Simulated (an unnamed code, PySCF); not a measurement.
CH4BF3O, neutral, multiplicity 1. Atoms are numbered in the order given.

```xyz
10

B      0.2073     0.5582    -0.2457
F      1.3366     0.6278    -0.9886
F      0.1909     1.2224     0.9297
F     -0.9575     0.5879    -0.9481
C     -0.9042    -1.5789     0.9019
O      0.2863    -1.0741     0.2700
H     -1.7492    -1.5721     0.1988
H     -1.1074    -0.8942     1.7333
H     -0.7079    -2.5886     1.2865
H      0.5333    -1.6129    -0.4985
```

The structure is a stationary point at r2SCAN-D4/def2-SVP. The structure was generated by enumeration; whether it is a known compound was not checked.

Vertical ionisation energy (IE) and electron affinity (EA) in eV. Rows of orbital energies are one-electron estimates. Where ΔSCF, EOM or ADC give a negative EA the extra electron is unbound and the value depends on the basis.

```
level                                                                        IE     EA
------------------------------------------------------------------------  -----  -----
−ε(HOMO), −ε(LUMO), M06-2X/def2-TZVP (PySCF)                              12.08  -0.64
−ε(HOMO), −ε(LUMO), PBE/def2-TZVP (PySCF)                                  8.46   0.89
ΔSCF, CAM-B3LYP/def2-SVPD (unnamed code), final states of multiplicity 2 and 2  13.15  -1.02
ΔSCF, PBE/def2-SVPD (unnamed code), final states of multiplicity 2 and 2        11.97  -0.82
```

### Question
What vertical singlet–triplet gap does ΔSCF give with CAM-B3LYP/def2-SVPD (unnamed code) and with PBE/def2-SVPD (unnamed code)? (Estimate from the structure and the level; the computed values follow.)

### Answer
8.41 and 7.64 eV (triplet above singlet where positive).
